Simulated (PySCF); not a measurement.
Al2(mu-OH)2(H)4 (Al2H6O2), SMILES [OH][AlH2].[OH][AlH2] (of the two monomers; the molecule is their bridged dimer), neutral, multiplicity 1.

Coordinates come from a PBE0-D3(BJ)/def2-SVP optimisation. The geometry has at least one imaginary mode, so it is a saddle point at that level. The isomer is the one that the SMILES or the coordinates give; other isomers of the formula were not compared.

Calculation: ωB97X/def2-TZVP (PySCF).

Symmetry labels are those of the subgroup D2h that the program uses (full group D2h).

Computed valence orbital energies around the gap with their symmetry:
```csv
orbital,symmetry,energy (eV)
HOMO−7,B1u,-16.23
HOMO−6,B3g,-14.62
HOMO−5,B3u,-14.15
HOMO−4,B1g,-12.90
HOMO−3,Ag,-12.82
HOMO−2,B1u,-11.78
HOMO−1,B2g,-10.55
HOMO,B3u,-10.14
LUMO,B2u,1.31
LUMO+1,Ag,2.34
LUMO+2,B3g,2.49
LUMO+3,Ag,3.03
```
